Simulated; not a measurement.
Cost and result for the atomization energy of C₂H₈FNOSn, SMILES `C[NH][SnH]([F])[O]C` (14 atoms, 13 bonds).

```xyz
14

C    -0.497   -1.747   -1.472
N     0.315   -0.651   -0.966
Sn   -0.519    1.085   -0.437
F    -2.201    0.476    0.267
O     0.533    1.817    1.024
C     0.949    1.001    2.098
H    -0.740   -1.673   -2.540
H     0.019   -2.698   -1.310
H    -1.436   -1.791   -0.919
H     1.197   -0.567   -1.449
H    -0.837    2.376   -1.491
H     0.148    0.874    2.835
H     1.793    1.493    2.590
H     1.275    0.006    1.770
```

The species carries charge 0 and has multiplicity 1. Correlated methods include outer-core shells of Sn, which these sets cover unevenly. Sn takes the def2 core potential. The geometry is a stationary point of PBE0-D4/def2-TZVP. It is one conformer, not always the lowest. Program: an electronic-structure code. All runs use 2 threads of an AMD EPYC 7R13 on a shared host and a share of an NVIDIA H100 80 GB. Times are those of one run each, without the atoms' runs, and a repeat can differ threefold. Electronic energies, without spin–orbit coupling; frozen cores. CCSD(T)/CBS adds CCSD(T) − MP2 in def2-TZVPP to the MP2 limit, and its time is that of the two runs behind it. T1 = 0.013. With those shells the extrapolation isn't a true limit. B3LYP takes the VWN-RPA correlation (the form of Gaussian; ORCA's B3LYP/G).

CCSD(T)/CBS is a level of theory with its own doubt, some kJ/mol a heavy atom from the limit and from the frozen cores, so smaller differences don't rank the functionals.

```json
{"level": "PBE0-D4/def2-TZVPP", "functions": "317", "wall time": "2.5 s", "atomization (kJ/mol)": "4890.4", "difference from CCSD(T)/CBS": "-52.8", "per bond": "-4.1"}
{"level": "PBE-D4/def2-TZVPP (with forces)", "functions": "317", "wall time": "2.9 s", "atomization (kJ/mol)": "5009.3", "difference from CCSD(T)/CBS": "66.1", "per bond": "5.1"}
{"level": "ωB97X-V/def2-TZVPP", "functions": "317", "wall time": "3 s", "atomization (kJ/mol)": "4938.1", "difference from CCSD(T)/CBS": "-5.1", "per bond": "-0.4"}
{"level": "B2PLYP/def2-TZVPP", "functions": "317", "wall time": "3.6 s", "atomization (kJ/mol)": "4853.6", "difference from CCSD(T)/CBS": "-89.6", "per bond": "-6.9"}
{"level": "B3LYP-D4/def2-TZVPP (with forces)", "functions": "317", "wall time": "3.6 s", "atomization (kJ/mol)": "4906.3", "difference from CCSD(T)/CBS": "-36.9", "per bond": "-2.8"}
{"level": "r2SCAN-D4/def2-TZVPP (with forces)", "functions": "317", "wall time": "3.7 s", "atomization (kJ/mol)": "4903.1", "difference from CCSD(T)/CBS": "-40.1", "per bond": "-3.1"}
{"level": "ωB97M-V/def2-TZVPP (with forces)", "functions": "317", "wall time": "3.8 s", "atomization (kJ/mol)": "4918.0", "difference from CCSD(T)/CBS": "-25.2", "per bond": "-1.9"}
{"level": "MP2/def2-QZVPP", "functions": "607", "wall time": "4.8 s", "atomization (kJ/mol)": "4946.4", "difference from CCSD(T)/CBS": "3.2", "per bond": "0.2"}
{"level": "CCSD(T)/def2-TZVPP", "functions": "317", "wall time": "7.5 s", "atomization (kJ/mol)": "4787.5", "difference from CCSD(T)/CBS": "-155.7", "per bond": "-12.0"}
{"level": "CCSD(T)/CBS(def2)", "functions": "–", "wall time": "12 s", "atomization (kJ/mol)": "4943.2", "difference from CCSD(T)/CBS": "0.0", "per bond": "0.0"}
```

The D4 term adds +45.2 kJ/mol with B3LYP and +24.1 kJ/mol with PBE0; it sums over pairs of atoms, weighted by their polarisabilities, and B3LYP, whose exchange is more repulsive, gets the larger term. From PBE to PBE0 (25 % exact exchange), in def2-TZVPP and without D4, the atomization energy moves by −114.7 kJ/mol: exact exchange takes away binding that semilocal exchange gives to molecules. In def2-TZVPP, CCSD(T) changes the Hartree–Fock value by +1377.4 kJ/mol (the triples alone add +81.0 kJ/mol) and MP2 changes it by +1442.1 kJ/mol; breaking electron pairs costs correlation energy, which Hartree–Fock lacks.

Spin–orbit coupling would lower the free Sn atoms strongly, and the atomization energy with them, by more than many differences here. For some Ge, Se and Sn compounds the MP2-based and the directly extrapolated limit differ by 10 to 25 kJ/mol.
